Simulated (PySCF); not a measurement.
Isomers of C6H6O2, mass 110.037 u with the commonest isotopes. Computed with PBE0/pcSseg-1 in PySCF (dipole) on a GFN2-xTB geometry, gas phase. One conformer each, none proved a minimum here; rigid rotors.

Question: Order these by rotational constant C, largest first.
A. `Cc1cc(=O)cco1`
B. `[CH:1]#[C:2]/[CH:3]=[CH:4]\[C:5](=[O:6])[O:7][CH3:8]` with C3–C4–C5–O6 0°, C4–C5–O7–C8 180°
C. `[O:1]=[CH:2][C:3]1=[CH:4][O:5][CH:6]=[CH:7][CH2:8]1` with O1–C2–C3–C4 180°

Answer: A (1275 MHz), C (1192 MHz), B (1000 MHz).

Question: Order these by rotational constant B, largest first.
A. `[O:1]=[CH:2][C:3]1=[CH:4][O:5][CH:6]=[CH:7][CH2:8]1` with O1–C2–C3–C4 180°
B. `[CH:1]#[C:2]/[CH:3]=[CH:4]\[C:5](=[O:6])[O:7][CH3:8]` with C3–C4–C5–O6 0°, C4–C5–O7–C8 180°
C. `[CH:1]#[C:2][CH2:3][C:4](=[CH2:5])[C:6](=[O:7])[OH:8]` with C2–C3–C4–C5 102°, C3–C4–C6–O7 172°, C4–C6–O8–H 179°
D. `Cc1cc(=O)cco1`

Answer: D (1856 MHz), C (1615 MHz), A (1549 MHz), B (1212 MHz).

Question: Order these by rotational constant A, smallest first.
A. `Cc1cc(=O)cco1`
B. `[CH:1]#[C:2][CH2:3][C:4](=[CH2:5])[C:6](=[O:7])[OH:8]` with C2–C3–C4–C5 102°, C3–C4–C6–O7 172°, C4–C6–O8–H 179°
C. `[O:1]=[CH:2][C:3]1=[CH:4][O:5][CH:6]=[CH:7][CH2:8]1` with O1–C2–C3–C4 180°
D. `[CH:1]#[C:2]/[CH:3]=[CH:4]\[C:5](=[O:6])[O:7][CH3:8]` with C3–C4–C5–O6 0°, C4–C5–O7–C8 180°

Answer: B (3113 MHz), A (3974 MHz), C (5004 MHz), D (5531 MHz).

| SMILES | point group | Ia (u·Å²) | Ib (u·Å²) | Ic (u·Å²) | κ | μa (D) | μb (D) | μc (D) |
| --- | --- | --- | --- | --- | --- | --- | --- | --- |
| O=CC1=COC=CC1 | Cs | 100.99 | 326.26 | 424.15 | -0.81 | 2.96 | 0.64 | 0.00 |
| C#C/C=C\C(=O)OC | Cs | 91.37 | 417.13 | 505.34 | -0.91 | 0.63 | 1.09 | 0.00 |
| Cc1cc(=O)cco1 | Cs | 127.16 | 272.25 | 396.29 | -0.57 | 4.19 | 1.66 | 0.00 |
| C#CCC(=C)C(=O)O | C1 | 162.36 | 312.96 | 394.93 | -0.63 | 1.00 | 0.20 | 1.14 |

Time and hardware: 4 timed runs behind this (PBE0/pcSseg-1 NMR shielding; inputs of 14 atoms) took 15 to 33 s of wall time each, on one thread of Arm Neoverse V2 (where recorded). Some hosts were shared with other jobs.
